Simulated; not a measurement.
Relaxation of H9NSi3 (intended: SMILES [SiH3]N[SiH2][SiH3]; torsions set: Si1-N2-Si3-Si4 = 180 deg, H5-Si1-N2-Si3 = 60 deg, N2-Si3-Si4-H11 = 120 deg). Method: B3LYP (VWN5)-D3(BJ)/def2-TZVP, restricted as run.

Input:
```yaml
crystal:
  periodic: [false, false, false]
  atoms:
    - { symbol: Si, position_ang: [-0.6973, 2.2968, -0.0239] }
    - { symbol: N, position_ang: [-0.9128, 0.5355, -0.274] }
    - { symbol: Si, position_ang: [0.5659, -0.294, 0.3083] }
    - { symbol: Si, position_ang: [0.3723, -2.504, 0.0286] }
    - { symbol: H, position_ang: [0.4758, 2.7538, -0.7833] }
    - { symbol: H, position_ang: [-0.4827, 2.5792, 1.4039] }
    - { symbol: H, position_ang: [-1.8856, 3.0197, -0.501] }
    - { symbol: H, position_ang: [-0.9536, 0.3849, -1.3065] }
    - { symbol: H, position_ang: [1.7169, 0.1734, -0.478] }
    - { symbol: H, position_ang: [0.8105, 0.0162, 1.7259] }
    - { symbol: H, position_ang: [1.4467, -2.9797, -0.8553] }
    - { symbol: H, position_ang: [-0.9334, -2.8055, -0.5763] }
    - { symbol: H, position_ang: [0.4773, -3.1763, 1.3318] }
basis:
  gaussian: { orbitals: def2-TZVP }
hamiltonian:
  xc: b3lyp5
  dispersion: d3bj
magnetization:
  spin_polarized: false
relax:
  f_tol: 0.004
  max_steps: 150
  escape_saddle: false
```

Output:

```
[...]
the calculation of the forces begins
reference -25267.95382870 eV, -928.5801759706 hartree; 29, 29 occupied and 167, 167 virtual orbitals, 1334 factors
relax step  30: F+E_penalty+E_count = -25268.50829454 eV  Δ(F+E_penalty+E_count) = -6.728e-5 eV  max|allowed force component| = 8.752e-3 eV/Å  Δτ_max = 0.0166 Å  (29 SCF iters, accepted)
these checks for a lower state are left out or cut short: starts, cluster_reference, orbital_swaps, neighbouring_geometries, increment
integrals: 0.13 GiB planned
1334 factors; their error is unknown
mean field: 1.06 GiB planned
mean field evaluation 224: about -25267.9535 eV, gradient 6.6e-6 eV
mean field -25267.95350318 eV, -928.5801640079 hartree, gradient 6.6e-6 eV, S^2 0.000000; 0 other end points of the search recorded, 0 dependent functions left out
the calculation of the forces begins
reference -25267.95383724 eV, -928.5801762845 hartree; 29, 29 occupied and 167, 167 virtual orbitals, 1334 factors
relax step  31: F+E_penalty+E_count = -25268.50836064 eV  Δ(F+E_penalty+E_count) = -6.610e-5 eV  max|allowed force component| = 1.161e-2 eV/Å  Δτ_max = 0.0234 Å  (29 SCF iters, accepted)
these checks for a lower state are left out or cut short: starts, cluster_reference, orbital_swaps, neighbouring_geometries, increment
integrals: 0.13 GiB planned
1334 factors; their error is unknown
mean field: 1.07 GiB planned
mean field -25267.95350353 eV, -928.5801640206 hartree, gradient 6.6e-6 eV, S^2 0.000000; 0 other end points of the search recorded, 0 dependent functions left out
the calculation of the forces begins
reference -25267.95383733 eV, -928.5801762876 hartree; 29, 29 occupied and 167, 167 virtual orbitals, 1334 factors
relax step  32: F+E_penalty+E_count = -25268.50841166 eV  Δ(F+E_penalty+E_count) = -5.102e-5 eV  max|allowed force component| = 2.135e-2 eV/Å  Δτ_max = 0.0307 Å  (29 SCF iters, accepted)
these checks for a lower state are left out or cut short: starts, cluster_reference, orbital_swaps, neighbouring_geometries, increment
integrals: 0.13 GiB planned
1334 factors; their error is unknown
mean field: 1.06 GiB planned
mean field -25267.95349761 eV, -928.5801638030 hartree, gradient 6.6e-6 eV, S^2 0.000000; 0 other end points of the search recorded, 0 dependent functions left out
the calculation of the forces begins
reference -25267.95383123 eV, -928.5801760636 hartree; 29, 29 occupied and 167, 167 virtual orbitals, 1334 factors
relax step  33: F+E_penalty+E_count = -25268.50846875 eV  Δ(F+E_penalty+E_count) = -5.709e-5 eV  max|allowed force component| = 1.716e-2 eV/Å  Δτ_max = 0.0167 Å  (29 SCF iters, accepted)
these checks for a lower state are left out or cut short: starts, cluster_reference, orbital_swaps, neighbouring_geometries, increment
integrals: 0.13 GiB planned
1334 factors; their error is unknown
mean field: 1.06 GiB planned
mean field -25267.95347296 eV, -928.5801628972 hartree, gradient 1.9e-5 eV, S^2 0.000000; 0 other end points of the search recorded, 0 dependent functions left out
the calculation of the forces begins
reference -25267.95380651 eV, -928.5801751550 hartree; 29, 29 occupied and 167, 167 virtual orbitals, 1334 factors
relax step  34: F+E_penalty+E_count = -25268.50849586 eV  Δ(F+E_penalty+E_count) = -2.711e-5 eV  max|allowed force component| = 1.688e-2 eV/Å  Δτ_max = 0.0092 Å  (21 SCF iters, accepted)
these checks for a lower state are left out or cut short: starts, cluster_reference, orbital_swaps, neighbouring_geometries, increment
integrals: 0.13 GiB planned
1334 factors; their error is unknown
mean field: 1.06 GiB planned
mean field -25267.95349581 eV, -928.5801637371 hartree, gradient 9.4e-6 eV, S^2 0.000000; 0 other end points of the search recorded, 0 dependent functions left out
the calculation of the forces begins
reference -25267.95382930 eV, -928.5801759926 hartree; 29, 29 occupied and 167, 167 virtual orbitals, 1334 factors
relax step  35: F+E_penalty+E_count = -25268.50852350 eV  Δ(F+E_penalty+E_count) = -2.763e-5 eV  max|allowed force component| = 1.082e-2 eV/Å  Δτ_max = 0.0112 Å  (23 SCF iters, accepted)
these checks for a lower state are left out or cut short: starts, cluster_reference, orbital_swaps, neighbouring_geometries, increment
integrals: 0.13 GiB planned
1334 factors; their error is unknown
mean field: 1.07 GiB planned
mean field evaluation 256: about -25267.9535 eV, gradient 1.4e-5 eV
mean field -25267.95347263 eV, -928.5801628853 hartree, gradient 1.4e-5 eV, S^2 0.000000; 0 other end points of the search recorded, 0 dependent functions left out
the calculation of the forces begins
reference -25267.95380606 eV, -928.5801751385 hartree; 29, 29 occupied and 167, 167 virtual orbitals, 1334 factors
relax step  36: F+E_penalty+E_count = -25268.50853280 eV  Δ(F+E_penalty+E_count) = -9.303e-6 eV  max|allowed force component| = 1.012e-2 eV/Å  Δτ_max = 0.0047 Å  (22 SCF iters, accepted)
these checks for a lower state are left out or cut short: starts, cluster_reference, orbital_swaps, neighbouring_geometries, increment
integrals: 0.13 GiB planned
1334 factors; their error is unknown
mean field: 1.07 GiB planned
mean field -25267.95345335 eV, -928.5801621768 hartree, gradient 1.2e-5 eV, S^2 0.000000; 0 other end points of the search recorded, 0 dependent functions left out
the calculation of the forces begins
reference -25267.95378668 eV, -928.5801744263 hartree; 29, 29 occupied and 167, 167 virtual orbitals, 1334 factors
relax step  37: F+E_penalty+E_count = -25268.50854263 eV  Δ(F+E_penalty+E_count) = -9.831e-6 eV  max|allowed force component| = 8.449e-3 eV/Å  Δτ_max = 0.0079 Å  (23 SCF iters, accepted)
these checks for a lower state are left out or cut short: starts, cluster_reference, orbital_swaps, neighbouring_geometries, increment
integrals: 0.13 GiB planned
1334 factors; their error is unknown
mean field: 1.06 GiB planned
mean field -25267.95345467 eV, -928.5801622251 hartree, gradient 1.1e-5 eV, S^2 0.000000; 0 other end points of the search recorded, 0 dependent functions left out
the calculation of the forces begins
reference -25267.95378795 eV, -928.5801744729 hartree; 29, 29 occupied and 167, 167 virtual orbitals, 1334 factors
relax step  38: F+E_penalty+E_count = -25268.50854676 eV  Δ(F+E_penalty+E_count) = -4.131e-6 eV  max|allowed force component| = 4.893e-3 eV/Å  Δτ_max = 0.0037 Å  (23 SCF iters, accepted)
these checks for a lower state are left out or cut short: starts, cluster_reference, orbital_swaps, neighbouring_geometries, increment
integrals: 0.13 GiB planned
1334 factors; their error is unknown
mean field: 1.07 GiB planned
mean field -25267.95346863 eV, -928.5801627382 hartree, gradient 1.6e-5 eV, S^2 0.000000; 0 other end points of the search recorded, 0 dependent functions left out
the calculation of the forces begins
reference -25267.95380189 eV, -928.5801749852 hartree; 29, 29 occupied and 167, 167 virtual orbitals, 1334 factors
relax step  39: F+E_penalty+E_count = -25268.50854941 eV  Δ(F+E_penalty+E_count) = -2.648e-6 eV  max|allowed force component| = 2.404e-3 eV/Å  Δτ_max = 0.0027 Å  (22 SCF iters, accepted)
integrals: 0.13 GiB planned
1334 factors; their error is unknown
mean field: 1.07 GiB planned
mean field evaluation 288: about -25267.9535 eV, gradient 1.8e-3 eV
mean field -25267.95346863 eV, -928.5801627382 hartree, gradient 1.5e-5 eV, S^2 0.000000; 1 other end points of the search recorded, 0 dependent functions left out
the calculation of the forces begins
reference -25267.95380189 eV, -928.5801749852 hartree; 29, 29 occupied and 167, 167 virtual orbitals, 1334 factors
Total energy: -25268.50888267 eV, -928.6005738275 hartree
Atom 0 at    -0.830399     2.293993     0.129239 Å, force    -0.000208     0.001254     0.000358 eV/Å
Atom 1 at    -0.340355     0.761283    -0.510350 Å, force    -0.000062     0.000608     0.000120 eV/Å
Atom 2 at     0.960285    -0.271356    -0.004377 Å, force     0.000467    -0.000708     0.000039 eV/Å
Atom 3 at     0.235542    -2.503023     0.075379 Å, force     0.000708     0.002404     0.000068 eV/Å
Atom 4 at    -0.275382     3.448680    -0.623714 Å, force     0.000144    -0.000383     0.000414 eV/Å
Atom 5 at    -0.351285     2.373312     1.526562 Å, force    -0.000217    -0.000085    -0.000197 eV/Å
Atom 6 at    -2.308899     2.403043     0.085100 Å, force     0.000211    -0.000267    -0.000447 eV/Å
Atom 7 at    -0.821623     0.470923    -1.351636 Å, force    -0.000571    -0.000408    -0.000303 eV/Å
Atom 8 at     2.143428    -0.186170    -0.905031 Å, force    -0.000306     0.000038    -0.000157 eV/Å
Atom 9 at     1.385663     0.197328     1.336076 Å, force     0.000289    -0.000110     0.000172 eV/Å
Atom 10 at     1.364610    -3.426104     0.354079 Å, force     0.001652    -0.001452     0.000555 eV/Å
Atom 11 at    -0.360977    -2.878839    -1.233576 Å, force    -0.000848    -0.000717    -0.001826 eV/Å
Atom 12 at    -0.800609    -2.683071     1.122448 Å, force    -0.001260    -0.000174     0.001204 eV/Å
Dipole moment:    -0.075388    -0.011177    -0.145519 e Å
```

Vibrations at the relaxed geometry, end of the output:

```
Atom 5 at    -0.351285     2.373312     1.526562 Å, force    -0.000205     0.000000    -0.000111 eV/Å
Atom 6 at    -2.308899     2.403043     0.085100 Å, force     0.000232    -0.000248    -0.000493 eV/Å
Atom 7 at    -0.821623     0.470923    -1.351636 Å, force    -0.000556    -0.000335    -0.000366 eV/Å
Atom 8 at     2.143428    -0.186170    -0.905031 Å, force    -0.000306     0.000015    -0.000177 eV/Å
Atom 9 at     1.385663     0.197328     1.336076 Å, force     0.000412    -0.000117     0.000223 eV/Å
Atom 10 at     1.364610    -3.426104     0.354079 Å, force     0.001641    -0.001419     0.000573 eV/Å
Atom 11 at    -0.360977    -2.878839    -1.233576 Å, force    -0.000848    -0.000771    -0.001839 eV/Å
Atom 12 at    -0.800609    -2.683070     1.122448 Å, force    -0.001234    -0.000234     0.001216 eV/Å
Dipole moment:    -0.075394    -0.011174    -0.145510 e Å
Vibrations: 26.15 37.69 92.12 134.84 208.73 355.79 373.67 414.09 511.58 595.01 621.67 703.00 714.39 812.77 836.10 905.38 938.75 941.25 946.86 953.05 963.31 980.74 1002.02 1215.72 2174.05 2198.15 2202.72 2212.30 2219.66 2220.55 2225.02 2245.96 3555.53 cm⁻¹, zero-point energy 2.265104 eV
```

Outcome: the intended bonds are there; minimum. Another start of this set ends 0.19 kcal/mol lower at this level (same bonds; that end against this one: another conformation, Si–N–Si–Si torsions 17° against 136°; C1). Bonds are judged by distance (1.2 times the sum of covalent radii, 1.32 for bridging hydrogen, 1.5 where pieces are held stiffly; atoms across a flat four-ring of two O, N, S or halogen bridges, and doubly bridged s-block atoms, are not joined).
